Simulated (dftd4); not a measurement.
C5H5Ga, singlet, geometry from GFN2-xTB (such geometries of metal compounds can be far from the true shape).

The dftd4 input:
```
$ dftd4 mol.xyz --func revpbe --charge 0 --json dftd4.json --noedisp --property

# file mol.xyz
11

Ga     0.82046811     0.07834816    -0.84393474
C     -0.22664510    -1.09131291     1.11797043
C     -1.23694331    -0.96981387     0.14704436
C     -1.52780411     0.39740014    -0.00880099
C     -0.69726776     1.12088583     0.86580735
C      0.10689274     0.20081057     1.56219039
H      0.14049946    -2.01641121     1.53457804
H     -1.77666302    -1.78585216    -0.30787105
H     -2.32860640     0.80860100    -0.60360638
H     -0.75256370     2.18150219     1.05606823
H      0.77342765     0.43554862     2.37753887
```

Problem. Give the partial charges in atom order at the level D4 for revpbe (dftd4 4.2.0).

Solution. Ga1 0.21, C2 -0.13, C3 -0.13, C4 -0.13, C5 -0.13, C6 -0.13, H7 0.09, H8 0.09, H9 0.09, H10 0.09, H11 0.09

Problem. What dispersion energy does D4 for revpbe give?

Solution. -22.88 kcal/mol
